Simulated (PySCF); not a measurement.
Results of a calculation; reference values are marked as such.
CH8Ge2NO

CH8Ge2NO is a small molecule (built as: Ge site whose three back bonds go to CH3, OGeH3, H; end group NH), neutral, doublet. The structure, one conformer, was relaxed in the gas phase by PBE0-D3(BJ)/def2-SVP. No frequency run checks that it is a minimum.

SMILES: [CH3][GeH]([NH])[O][GeH3]

| atom | x (Å) | y (Å) | z (Å) |
| --- | --- | --- | --- |
| Ge1 | -0.547 | 0.550 | 0.962 |
| C2 | 1.391 | 0.680 | 0.987 |
| O3 | -1.065 | -0.862 | 0.004 |
| Ge4 | -0.356 | -1.589 | -1.452 |
| N5 | -1.211 | 2.142 | 0.272 |
| H6 | -1.178 | 0.364 | 2.352 |
| H7 | 1.783 | 0.831 | -0.029 |
| H8 | 1.826 | -0.239 | 1.405 |
| H9 | 1.694 | 1.534 | 1.609 |
| H10 | -1.333 | -2.685 | -1.902 |
| H11 | 1.027 | -2.183 | -1.113 |
| H12 | -0.202 | -0.508 | -2.545 |
| H13 | -1.818 | 1.951 | -0.540 |

EPR values by unrestricted B3LYP, IGLO-III on C N O, def2-TZVP-core on Ge, pcH-1 on H (-core: s and p functions uncontracted, three tight s functions added).

(1) Predict g and the largest hyperfine couplings. Where does the spin sit?

(2) How do the isotropic couplings move with BHandHLYP?

## Answers

(1) g = 2.0027, 2.0031, 2.0084. The spin sits on N5 (102 %, bonded to 1 Ge + 1 H) by Mulliken populations.
| atom | isotope | isotropic (MHz) | dipolar, principal values (MHz) |
| --- | --- | --- | --- |
| N5 | 14N | 27.4 | -42.2, -40.7, 82.9 |
| H13 | 1H | -57.4 | -51.5, -8.2, 59.7 |
| H6 | 1H | 69.8 | -3.2, -2.8, 6.0 |
| C2 | 13C | 21.9 | -3.1, -2.9, 6.0 |
| Ge1 | 73Ge | 22.5 | -0.8, -0.1, 0.9 |
| H8 | 1H | 4.8 | -2.1, -1.1, 3.3 |

(2) N5 27.4 to 36.9 MHz, H13 -57.4 to -66.3 MHz, H6 69.8 to 56.3 MHz, C2 21.9 to 19.0 MHz.

Hyperfine couplings lack scalar relativity, which matters from Cu on.

Time and hardware: of two timed runs behind this (inputs of 13 atoms), the shorter took 6.9 min of wall time and the longer 7.3 min, on one thread of Arm Neoverse V2. The hosts were shared, so the times are rough.
